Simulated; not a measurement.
Task: These are the eigenvalues of the occupied orbitals of an atom or ion with whole-number occupations (eV). All-electron calculation, Dirac Kohn-Sham, LDA (Slater exchange, Perdew-Wang correlation), spin-unpolarised, spherical densities, finite nucleus; Fermi nuclear charge, rms radius of each element as measured or else 0.836 A^(1/3) + 0.57 fm. Program: a radial shooting solver on a logarithmic mesh with Libxc functionals.

| orbital | eigenvalue |
|---|---|
| 1s1/2 | -186582.3 |
| 2s1/2 | -37731.92 |
| 2p1/2 | -36781.91 |
| 2p3/2 | -26494.35 |
| 3s1/2 | -10075.05 |
| 3p1/2 | -9602.672 |
| 3p3/2 | -7121.895 |
| 3d3/2 | -6369.865 |
| 3d5/2 | -5940.500 |
| 4s1/2 | -2855.056 |
| 4p1/2 | -2623.206 |
| 4p3/2 | -1919.272 |
| 4d3/2 | -1555.072 |
| 4d5/2 | -1440.186 |
| 4f5/2 | -961.4897 |
| 4f7/2 | -927.8228 |
| 5s1/2 | -729.4321 |
| 5p1/2 | -626.0060 |
| 5p3/2 | -425.2771 |
| 5d3/2 | -273.9106 |
| 5d5/2 | -245.3543 |
| 6s1/2 | -127.5211 |
| 6p1/2 | -90.9322 |
| 5f5/2 | -67.9943 |
| 5f7/2 | -62.1567 |
| 6p3/2 | -50.7570 |
| 6d3/2 | -10.6070 |
| 6d5/2 | -7.7841 |
| 7p1/2 | -4.0308 |
| 7p3/2 | -1.7471 |

Which element is it, and in what charge state? The configuration may be excited. Open shells, if any, are shared by 2j + 1.

Result: Z = 111, roentgenium, charge 0: Rg in [Rn] 5f14 6d10 7p1. The list shows which subshells hold electrons but not how many an open one holds; the 1s level, -6856.8 hartree, gives Z - s = 117.1 by -(Z - s)^2/2, which with screening and relativity narrows Z to a few neighbours, and the depths of the outer levels then fix element, charge and occupations together.

Cost: the run behind this needed 0.29 s of wall time on one thread of Arm Neoverse N1. The host was shared with other jobs, which can slow a run.
